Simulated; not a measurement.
C₁₂H₂₄Cl₃MnO₃⁺, that is mer-MnCl3(THF)3 with one electron fewer. Charge 1, multiplicity 6. Geometry PBE-D4/def2-SVP, that of the neutral quintet; atoms count from 1.

```xyz
43

Mn   -0.299   -0.460   -0.158
Cl   -0.206   -0.184   -2.412
Cl   -0.387   -0.481    2.128
Cl   -1.088   -2.540   -0.329
O     0.513    1.434    0.010
C     1.622    1.762    0.896
C     2.035    3.175    0.489
C     0.727    3.763   -0.061
C     0.143    2.574   -0.813
H     2.407    0.993    0.753
H     1.242    1.692    1.936
H     2.453    3.748    1.340
H     2.806    3.144   -0.310
H     0.055    4.066    0.769
H     0.881    4.641   -0.718
H    -0.958    2.563   -0.909
H     0.587    2.438   -1.822
O    -2.358    0.670   -0.261
C    -3.064    1.025    0.945
C    -3.934   -0.198    1.249
C    -4.236   -0.786   -0.155
C    -3.354    0.047   -1.105
H    -3.679    1.933    0.740
H    -2.305    1.249    1.717
H    -3.342   -0.915    1.850
H    -4.846    0.068    1.819
H    -3.945   -1.853   -0.200
H    -5.306   -0.704   -0.430
H    -2.812   -0.534   -1.873
H    -3.937    0.855   -1.604
O     1.888   -1.289   -0.082
C     2.468   -1.745   -1.339
C     3.404   -2.891   -0.966
C     2.679   -3.497    0.244
C     2.194   -2.249    0.971
H     2.965   -0.881   -1.823
H     1.642   -2.082   -1.999
H     3.545   -3.604   -1.802
H     4.405   -2.509   -0.670
H     1.805   -4.094   -0.089
H     3.324   -4.137    0.877
H     1.280   -2.396    1.576
H     2.986   -1.810    1.622
```

Single mean-field runs in def2-TZVP are fitted with def2-universal-jkfit. At PBE0-D4/def2-TZVP a quartet of charge 1 lies 0.19 eV below the sextet at the same geometry.

Problem. Estimate the Mulliken populations of the heavy atoms from the PBE0/def2-TZVP orbitals of the program.

Solution. 
| atom | charge (e) | spin (α − β) | d electrons |
| --- | --- | --- | --- |
| Mn1 | 0.56 | 4.02 | 5.30 |
| Cl2 | -0.18 | 0.22 | – |
| Cl3 | -0.25 | 0.07 | – |
| Cl4 | -0.07 | 0.38 | – |
| O5 | -0.21 | -0.02 | – |
| C6 | -0.10 | 0.01 | – |
| C7 | -0.21 | 0.00 | – |
| C8 | -0.20 | 0.00 | – |
| C9 | -0.11 | 0.01 | – |
| O18 | -0.31 | 0.05 | – |
| C19 | -0.10 | 0.00 | – |
| C20 | -0.19 | 0.00 | – |
| C21 | -0.23 | 0.01 | – |
| C22 | -0.07 | 0.00 | – |
| O31 | -0.27 | 0.14 | – |
| C32 | -0.09 | 0.01 | – |
| C33 | -0.21 | 0.00 | – |
| C34 | -0.21 | 0.00 | – |
| C35 | -0.09 | 0.00 | – |
Mulliken values depend strongly on the basis.

Problem. Where does the spin sit?

Solution. Summed by element: Mn 4.02, Cl 0.67, O 0.17, C 0.04, H 0.09, of 5 unpaired in all. Largest on single atoms: Mn1 4.02, Cl4 0.38, Cl2 0.22.

Problem. And the Mayer bond orders between heavy atoms (over 0.3)?

Solution. Mn1–Cl2 0.88 (2.27 Å); Mn1–Cl3 0.91 (2.29 Å); Mn1–Cl4 0.88 (2.23 Å); Mn1–O5 0.43 (2.07 Å); O5–C6 0.84 (1.46 Å); O5–C9 0.84 (1.45 Å); C6–C7 1.03 (1.53 Å); C7–C8 0.99 (1.54 Å); C8–C9 1.03 (1.52 Å); O18–C19 0.88 (1.44 Å); O18–C22 0.85 (1.45 Å); C19–C20 1.04 (1.53 Å); C20–C21 1.01 (1.55 Å); C21–C22 1.03 (1.54 Å); O31–C32 0.86 (1.46 Å); O31–C35 0.84 (1.46 Å); C32–C33 1.02 (1.53 Å); C33–C34 0.98 (1.53 Å); C34–C35 1.01 (1.52 Å).
